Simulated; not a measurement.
Md+, configuration [Rn] 5f13 7s1.

All-electron calculation, scalar-relativistic Kohn-Sham, MS2 meta-GGA, spin-polarised, spherical densities, finite nucleus; open shells are filled with parallel spins first (spin-orbit coupling, left out, can overturn this in heavy ions); meta-GGA in the generalised Kohn-Sham scheme; Fermi nuclear charge, rms radius 5.89 fm (estimated from 0.836 A^(1/3) + 0.57 fm). Program: a radial shooting solver on a logarithmic mesh with Libxc functionals.

Energy parts (hartree):
part                       energy
total                 -35607.6905
kinetic                43754.5012
electron-nucleus      -91861.7113
Hartree                13057.9773
exchange-correlation    -558.4578

Orbitals (lengths in bohr, moments of r in powers of bohr; <r^-3> diverges for s and p1/2; r(max) is where P^2 peaks):
| orbital | occ. | eigenvalue (hartree) | r(max) | <r^-3> | <r^4> |
|---|---|---|---|---|---|
| 1s up | 1 | -5376.310 | 0.006770 | - | 1.170e-07 |
| 1s down | 1 | -5376.310 | 0.006770 | - | 1.170e-07 |
| 2s up | 1 | -1043.908 | 0.04152 | - | 0.00001522 |
| 2s down | 1 | -1043.908 | 0.04152 | - | 0.00001522 |
| 2p up | 3 | -834.8249 | 0.03659 | 71450 | 0.00001547 |
| 2p down | 3 | -834.8244 | 0.03659 | 71450 | 0.00001547 |
| 3s up | 1 | -271.5085 | 0.1184 | - | 0.0005351 |
| 3s down | 1 | -271.5046 | 0.1184 | - | 0.0005351 |
| 3p up | 3 | -214.6075 | 0.1236 | 17990 | 0.0006935 |
| 3p down | 3 | -214.6027 | 0.1236 | 17990 | 0.0006935 |
| 3d up | 5 | -172.2096 | 0.1017 | 1815 | 0.0005447 |
| 3d down | 5 | -172.2053 | 0.1017 | 1815 | 0.0005446 |
| 4s up | 1 | -73.04371 | 0.2626 | - | 0.01031 |
| 4s down | 1 | -73.04122 | 0.2626 | - | 0.01031 |
| 4p up | 3 | -54.51481 | 0.2852 | 4965 | 0.01511 |
| 4p down | 3 | -54.51266 | 0.2852 | 4965 | 0.01511 |
| 4d up | 5 | -38.31162 | 0.2877 | 465.4 | 0.01856 |
| 4d down | 5 | -38.30836 | 0.2877 | 465.4 | 0.01856 |
| 4f up | 7 | -22.06625 | 0.2459 | 107.6 | 0.01867 |
| 4f down | 7 | -22.06049 | 0.2460 | 107.6 | 0.01866 |
| 5s up | 1 | -16.97027 | 0.5333 | - | 0.1670 |
| 5s down | 1 | -16.95364 | 0.5332 | - | 0.1668 |
| 5p up | 3 | -11.04735 | 0.5983 | 1280 | 0.2851 |
| 5p down | 3 | -11.02681 | 0.5981 | 1281 | 0.2848 |
| 5d up | 5 | -5.48552 | 0.6658 | 101.4 | 0.5473 |
| 5d down | 5 | -5.46208 | 0.6655 | 101.5 | 0.5472 |
| 5f up | 7 | -0.46363 | 0.8046 | 12.20 | 5.181 |
| 5f down | 6 | -0.44026 | 0.8046 | 12.20 | 5.076 |
| 6s up | 1 | -2.52503 | 1.119 | - | 4.187 |
| 6s down | 1 | -2.50523 | 1.120 | - | 4.182 |
| 6p up | 3 | -1.19427 | 1.374 | 181.0 | 12.52 |
| 6p down | 3 | -1.17510 | 1.375 | 181.5 | 12.26 |
| 7s up | 1 | -0.36837 | 2.980 | - | 263.5 |
| 7s down | 0 | -0.32732 | 2.959 | - | 257.5 |

The highest occupied level is 7s up at -10.024 eV. The density falls to 0.001 e/bohr^3 at r = 4.31 bohr.

Timing: the run behind this took 0.34 s (wall time) on one thread (processor not recorded).
